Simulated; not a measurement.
What a proton shuttle does

CH₆F₂Si₂ ([CH3][Si]([F])([F])[SiH3]) + H₂O → CH₄F₂OSi ([CH3][Si]([OH])([F])[F]) + SiH₄ (links in brackets), a four-centre ligand exchange, has a barrier of 40.25 kcal/mol above its start structure and a step energy of -29.90 kcal/mol. One HF is now added to the ring of the saddle, taking the hydrogen and handing on one of its own. Gas-phase electronic energies, without zero-point energy, by CCSD(T) at an estimated basis limit (MP2 extrapolated from triple and quadruple zeta, plus CCSD(T) − MP2 in triple zeta); the program, def2-TZVPP and QZVPP, frozen cores, on PBE0-D4/def2-TZVP structures. Extrapolation: Hartree–Fock as exp(−7.88 √X), correlation as X^−2.97. Each barrier counts from its own start structure, which holds all the molecules, is reached by relaxing down from the saddle and may not be the deepest complex; no counterpoise correction.

(1) What are the barrier and the step energy with the shuttle? (To be estimated.)

The T1 diagnostic stays at or below 0.013.

For scale, one of the runs: CCSD(T)/def2-TZVPP, 365 basis functions, launched by `dft run in.yaml --threads 4 --pin off --events-out ev --progress --plain --max-ram 46080MiB --backend cuda --devices 0, --max-vram 37GiB`. Time: 18 s of wall clock on 4 CPU threads of an AMD EPYC 7R13 and a share of one NVIDIA H100; the host was shared. Peak host memory: 0.9 GiB.

## Answers

(1) The calculation gives: Barrier 41.21 kcal/mol, 0.96 kcal/mol higher than without; step energy -32.64 kcal/mol, both from the start structure. Counted from all the molecules apart, the saddle lies at 32.41 kcal/mol with the shuttle and at 36.45 kcal/mol without; the start well goes from -3.80 to -8.81 kcal/mol. At the saddle the angle at each passing proton is O–H···Si 141° without the shuttle, against O–H···F 150° and F–H···Si 146° with it. Bringing in the extra molecule costs entropy, which these electronic energies leave out.
